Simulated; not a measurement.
The numbers below are computed, except where a source is named.
All-electron atom: Gd I in [Xe] 4f7 5d0.75 6s2 6d0.25 (fractional occupations, a model configuration).

Code: a radial shooting solver on a logarithmic mesh with Libxc functionals. Model: Dirac Kohn-Sham, PBE, spin-unpolarised, spherical densities, point nucleus; open shells are shared between the two j in proportion to 2j + 1.

Energy parts (Ry):
total: -22560.1334
kinetic: 24605.1733
electron-nucleus: -55416.6835
Hartree: 8750.8607
exchange-correlation: -499.4840

Orbitals (lengths in bohr, moments of r in powers of bohr):
orbital	occ.	eigenvalue (Ry)	<r^2>	<r>
1s1/2	2	-3678.874	0.0006547	0.02190
2s1/2	2	-607.2136	0.01021	0.09274
2p1/2	2	-576.5328	0.007417	0.07746
2p3/2	4	-525.3864	0.008652	0.08430
3s1/2	2	-134.7018	0.06814	0.2440
3p1/2	2	-121.4178	0.06348	0.2336
3p3/2	4	-110.9257	0.07055	0.2467
3d3/2	4	-88.00961	0.05633	0.2187
3d5/2	6	-85.72403	0.05831	0.2228
4s1/2	2	-27.22511	0.3450	0.5528
4p1/2	2	-22.05442	0.3630	0.5647
4p3/2	4	-19.71937	0.4017	0.5942
4d3/2	4	-11.20608	0.4606	0.6300
4d5/2	6	-10.78391	0.4758	0.6404
5s1/2	2	-3.76543	1.997	1.332
5p1/2	2	-2.34262	2.532	1.493
5p3/2	4	-2.02194	2.868	1.588
4f5/2	3	-0.78442	0.9677	0.8581
4f7/2	4	-0.72885	1.000	0.8709
6s1/2	2	-0.37873	16.93	3.866
5d3/2	0.3	-0.29347	8.661	2.665
5d5/2	0.45	-0.27231	9.256	2.752
6d3/2	0.1	-0.02054	493.0	21.11
6d5/2	0.15	-0.02044	497.4	21.22

The highest occupied level is 6d5/2 at -0.278 eV. Summed over all electrons, <r^2> = 200.9 bohr^2, which gives a Langevin (diamagnetic) susceptibility term of -159 x 10^-6 cm^3/mol.

Time and hardware: the run behind this took 0.68 s of wall time on one thread (processor not recorded).
